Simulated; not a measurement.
Input (B3LYP-D3(BJ)/def2-TZVP):

Input:
```yaml
crystal:
  periodic: [false, false, false]
  atoms:
    - {symbol: Be, position_ang: [-0.65232417, -0.28863863, 0.16640881]}
    - {symbol: H, position_ang: [0.68969572, -0.33777954, 0.62164194]}
    - {symbol: H, position_ang: [-0.03857665, 0.65150416, -0.70013334]}
basis:
  gaussian:
    orbitals: def2-TZVP
hamiltonian:
  xc: b3lyp
  dispersion: d3bj
magnetization: {spin_polarized: true, initial_magnetization: 2}
relax: {f_tol: 0.002, max_steps: 150}
```

Output:

```
WARN dft: RAYON_NUM_THREADS=1 ignored (pool sized by the plan → 1); use --threads N
Functional definition: B3LYP
integrals: 0.00 GiB planned
229 factors; their error is unknown
mean field: 0.07 GiB planned
mean field evaluation 1: about -429.3302 eV, gradient 4.2e0 eV
mean field evaluation 2: about -429.5100 eV, gradient 1.1e0 eV
mean field evaluation 4: about -429.5216 eV, gradient 2.6e-2 eV
mean field evaluation 8: about -429.5185 eV, gradient 9.6e-4 eV
mean field -429.51850044 eV, -15.7845137531 hartree, gradient 6.2e-6 eV, S^2 2.005624; 0 other end points of the search recorded, 0 dependent functions left out
the calculation of the forces begins
reference -429.51870135 eV, -15.7845211363 hartree; 4, 2 occupied and 27, 29 virtual orbitals, 229 factors
relax step   1: F+E_penalty+E_count = -429.54554355 eV  Δ(F+E_penalty+E_count) = +0.000e0 eV  max|allowed force component| = 1.016e0 eV/Å  Δτ_max = 0.0000 Å  (26 SCF iters, accepted)
these checks for a lower state are left out or cut short: starts, cluster_reference, orbital_swaps, neighbouring_geometries, increment
integrals: 0.00 GiB planned
229 factors; their error is unknown
mean field: 0.07 GiB planned
mean field evaluation 16: about -429.7359 eV, gradient 1.0e-1 eV
mean field -429.73616418 eV, -15.7925127478 hartree, gradient 1.0e-5 eV, S^2 2.003191; 0 other end points of the search recorded, 0 dependent functions left out
the calculation of the forces begins
reference -429.73636128 eV, -15.7925199911 hartree; 4, 2 occupied and 27, 29 virtual orbitals, 229 factors
relax step   2: F+E_penalty+E_count = -429.76367209 eV  Δ(F+E_penalty+E_count) = -2.181e-1 eV  max|allowed force component| = 2.625e-1 eV/Å  Δτ_max = 0.1946 Å  (25 SCF iters, accepted)
these checks for a lower state are left out or cut short: starts, cluster_reference, orbital_swaps, neighbouring_geometries, increment
integrals: 0.00 GiB planned
229 factors; their error is unknown
mean field: 0.07 GiB planned
mean field -429.79513683 eV, -15.7946799527 hartree, gradient 2.4e-5 eV, S^2 2.001276; 0 other end points of the search recorded, 0 dependent functions left out
the calculation of the forces begins
reference -429.79533489 eV, -15.7946872315 hartree; 4, 2 occupied and 27, 29 virtual orbitals, 229 factors
relax step   3: F+E_penalty+E_count = -429.82249212 eV  Δ(F+E_penalty+E_count) = -5.882e-2 eV  max|allowed force component| = 1.973e-1 eV/Å  Δτ_max = 0.1610 Å  (29 SCF iters, accepted)
these checks for a lower state are left out or cut short: starts, cluster_reference, orbital_swaps, neighbouring_geometries, increment
integrals: 0.00 GiB planned
229 factors; their error is unknown
mean field: 0.07 GiB planned
mean field evaluation 32: about -429.8010 eV, gradient 4.2e-2 eV
mean field -429.79725649 eV, -15.7947578491 hartree, gradient 5.1e-6 eV, S^2 2.000849; 0 other end points of the search recorded, 0 dependent functions left out
the calculation of the forces begins
reference -429.79745392 eV, -15.7947651046 hartree; 4, 2 occupied and 27, 29 virtual orbitals, 229 factors
relax step   4: F+E_penalty+E_count = -429.82432488 eV  Δ(F+E_penalty+E_count) = -1.833e-3 eV  max|allowed force component| = 9.737e-2 eV/Å  Δτ_max = 0.0579 Å  (27 SCF iters, accepted)
these checks for a lower state are left out or cut short: starts, cluster_reference, orbital_swaps, neighbouring_geometries, increment
integrals: 0.00 GiB planned
229 factors; their error is unknown
mean field: 0.07 GiB planned
mean field -429.79975889 eV, -15.7948498104 hartree, gradient 2.7e-5 eV, S^2 2.001018; 0 other end points of the search recorded, 0 dependent functions left out
the calculation of the forces begins
reference -429.79995684 eV, -15.7948570849 hartree; 4, 2 occupied and 27, 29 virtual orbitals, 229 factors
relax step   5: F+E_penalty+E_count = -429.82694936 eV  Δ(F+E_penalty+E_count) = -2.624e-3 eV  max|allowed force component| = 3.800e-2 eV/Å  Δτ_max = 0.0256 Å  (26 SCF iters, accepted)
these checks for a lower state are left out or cut short: starts, cluster_reference, orbital_swaps, neighbouring_geometries, increment
integrals: 0.00 GiB planned
229 factors; their error is unknown
mean field: 0.07 GiB planned
mean field -429.79985353 eV, -15.7948532884 hartree, gradient 8.7e-6 eV, S^2 2.001022; 0 other end points of the search recorded, 0 dependent functions left out
the calculation of the forces begins
reference -429.80005157 eV, -15.7948605664 hartree; 4, 2 occupied and 27, 29 virtual orbitals, 229 factors
relax step   6: F+E_penalty+E_count = -429.82702074 eV  Δ(F+E_penalty+E_count) = -7.139e-5 eV  max|allowed force component| = 2.388e-3 eV/Å  Δτ_max = 0.0021 Å  (23 SCF iters, accepted)
these checks for a lower state are left out or cut short: starts, cluster_reference, orbital_swaps, neighbouring_geometries, increment
integrals: 0.00 GiB planned
229 factors; their error is unknown
mean field: 0.07 GiB planned
mean field -429.79985506 eV, -15.7948533447 hartree, gradient 8.6e-5 eV, S^2 2.001025; 0 other end points of the search recorded, 0 dependent functions left out
the calculation of the forces begins
reference -429.80005312 eV, -15.7948606232 hartree; 4, 2 occupied and 27, 29 virtual orbitals, 229 factors
relax step   7: F+E_penalty+E_count = -429.82702171 eV  Δ(F+E_penalty+E_count) = -9.672e-7 eV  max|allowed force component| = 9.720e-5 eV/Å  Δτ_max = 0.0005 Å  (20 SCF iters, accepted)
integrals: 0.00 GiB planned
229 factors; their error is unknown
mean field: 0.07 GiB planned
mean field evaluation 64: about -429.8021 eV, gradient 1.1e-1 eV
mean field -429.79985506 eV, -15.7948533447 hartree, gradient 8.6e-5 eV, S^2 2.001025; 1 other end points of the search recorded, 0 dependent functions left out
the calculation of the forces begins
reference -429.80005312 eV, -15.7948606232 hartree; 4, 2 occupied and 27, 29 virtual orbitals, 229 factors
Total energy: -429.82721977 eV, -15.7958589792 hartree
Atom 0 at    -0.801398    -0.356494     0.197694 Å, force     0.000097     0.000044    -0.000021 eV/Å
Atom 1 at     0.612494    -0.097639     0.330500 Å, force    -0.000046    -0.000026     0.000015 eV/Å
Atom 2 at     0.187698     0.479219    -0.440277 Å, force    -0.000052    -0.000019     0.000006 eV/Å
Dipole moment:     0.189168     0.086166    -0.039767 e Å
```
